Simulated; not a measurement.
Values are calculated unless marked as measured or tabulated.
Po44+, 40 electrons, occupied as [Kr] 4d4 (the NIST ground configuration).

Level of theory: scalar-relativistic Kohn-Sham, PBE, spin-unpolarised, spherical densities, point nucleus (a radial shooting solver on a logarithmic mesh with Libxc functionals).

Energy parts (Ry):
part                       energy
total                 -41822.6019
kinetic                47987.1675
electron-nucleus      -98196.0979
Hartree                 9021.5524
exchange-correlation    -635.2239

Orbitals (lengths in bohr, moments of r in powers of bohr; r(max) is where P^2 peaks):
| orbital | occ. | eigenvalue (Ry) | <r^2> | <r> | <r^4> | r(max) |
|---|---|---|---|---|---|---|
| 1s | 2 | -7010.695 | 0.0003351 | 0.01553 | 3.128e-07 | 0.009470 |
| 2s | 2 | -1391.574 | 0.005065 | 0.06533 | 0.00004459 | 0.05522 |
| 2p | 6 | -1209.362 | 0.004354 | 0.05965 | 0.00003765 | 0.04622 |
| 3s | 2 | -450.2967 | 0.03190 | 0.1671 | 0.001522 | 0.1551 |
| 3p | 6 | -398.1939 | 0.03304 | 0.1689 | 0.001691 | 0.1555 |
| 3d | 10 | -347.9847 | 0.02715 | 0.1527 | 0.001266 | 0.1265 |
| 4s | 2 | -202.8360 | 0.1297 | 0.3396 | 0.02336 | 0.3327 |
| 4p | 6 | -183.8082 | 0.1410 | 0.3530 | 0.02798 | 0.3461 |
| 4d | 4 | -164.0116 | 0.1413 | 0.3515 | 0.02910 | 0.3405 |

The highest occupied level is 4d at -2231.5 eV. For comparison, the ionisation energy in NIST's Atomic Spectra Database is 2281 eV (theoretical). In exact Kohn-Sham theory the highest level is minus the ionisation energy; the functional's error, spin-orbit coupling or QED terms that a run lacks, the filling of open shells and the uncertainty of a tabulated value can all part the two. The density falls to 0.001 e/bohr^3 at r = 0.95 bohr.

Beside tabulated values, note that spin-unpolarised runs miss the spin-polarisation part of the exchange energy of open shells, and scalar-relativistic runs lack spin-orbit coupling.

Run time: the calculation behind this took 0.1 s (wall time) on one thread (processor not recorded).
